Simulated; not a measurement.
All-electron atom: Er XXVI in [Ar] 3d10 4s2 4p4 4d7 4f2 (not the ground configuration). Method: Dirac Kohn-Sham, SOGGA, spin-unpolarised, spherical densities, point nucleus; open shells are shared between the two j in proportion to 2j + 1; computed with a radial shooting solver on a logarithmic mesh with Libxc functionals.

Unscreened Slater integrals over Kohn-Sham orbitals (eV). Large and small components are both included.

integral,value
"F0(4f7/2,4f7/2)",49.813
"F2(4f7/2,4f7/2)",26.398
"F4(4f7/2,4f7/2)",17.232
"F6(4f7/2,4f7/2)",12.610
"F0(4f7/2,4f5/2)",49.948
"F2(4f7/2,4f5/2)",26.447
"F4(4f7/2,4f5/2)",17.259
"G2(4f7/2,4f5/2)",26.332
"G4(4f7/2,4f5/2)",17.187
"G6(4f7/2,4f5/2)",12.576
"F0(4f7/2,4d5/2)",48.533
"F2(4f7/2,4d5/2)",24.496
"F4(4f7/2,4d5/2)",16.007
"G1(4f7/2,4d5/2)",26.361
"G3(4f7/2,4d5/2)",17.850
"G5(4f7/2,4d5/2)",13.020
"F0(4f7/2,4d3/2)",48.876
"F2(4f7/2,4d3/2)",24.724
"G3(4f7/2,4d3/2)",18.089
"G5(4f7/2,4d3/2)",13.174
"F0(4f5/2,4f5/2)",50.085
"F2(4f5/2,4f5/2)",26.498
"F4(4f5/2,4f5/2)",17.287
"F0(4f5/2,4d5/2)",48.655
"F2(4f5/2,4d5/2)",24.503
"F4(4f5/2,4d5/2)",15.994
"G1(4f5/2,4d5/2)",26.255
"G3(4f5/2,4d5/2)",17.781
"G5(4f5/2,4d5/2)",12.970
"F0(4f5/2,4d3/2)",49.002
"F2(4f5/2,4d3/2)",24.735
"G1(4f5/2,4d3/2)",26.836
"G3(4f5/2,4d3/2)",18.107
"F0(4d5/2,4d5/2)",48.044
"F2(4d5/2,4d5/2)",24.609
"F4(4d5/2,4d5/2)",16.713
"F0(4d5/2,4d3/2)",48.361
"F2(4d5/2,4d3/2)",24.744
"G2(4d5/2,4d3/2)",24.665
"G4(4d5/2,4d3/2)",16.753
"F0(4d3/2,4d3/2)",48.688
"F2(4d3/2,4d3/2)",24.894

Timing: the run behind this took 0.18 s of wall time on one thread (processor not recorded).
